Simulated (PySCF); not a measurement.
A GIAO shielding run with PySCF 2.14 (density fitting, non-relativistic, gas phase) on SMILES C=C[Si@H](Cl)C(=C)O[SiH3], C4H9ClOSi2:

```
$ OMP_NUM_THREADS=1 python probes_run.py task.json out

{"job": {"kind": "nmr", "xc": "PBE0", "basis": "pcSseg-1"}, "charge": 0, "multiplicity": 1}
C      2.366648     1.284402    -0.087551
C      2.246526     0.004500    -0.408044
Si     1.214229    -1.232921     0.570940
Cl     1.536016    -3.086304    -0.177505
C     -0.619221    -0.787673     0.371435
C     -1.570349    -1.547990    -0.154901
O     -0.839543     0.467270     0.843854
Si    -2.147598     1.432504     0.887983
H      2.947768     1.975640    -0.678342
H      1.881920     1.697525     0.781384
H      2.753638    -0.355343    -1.296640
H      1.566054    -1.234161     1.992459
H     -1.343861    -2.534375    -0.514703
H     -2.590239    -1.208724    -0.238062
H     -3.205245     0.850187     1.716854
H     -1.534770     2.607979     1.488102
H     -2.668970     1.679514    -0.457710
```

Hardware: 1 thread of an Arm Neoverse V1, shared host. The job also computes population analyses, field gradients.

Question: How large is the calculation?

Answer: 86 electrons, 202 basis functions and 1118 auxiliary functions.

Question: How long does it take, and how much memory does it need?

Answer: 39 s of wall time, with 14 SCF cycles and 5 response iterations; peak memory 0.92 GiB. Times on a shared host scatter by some tens of per cent.
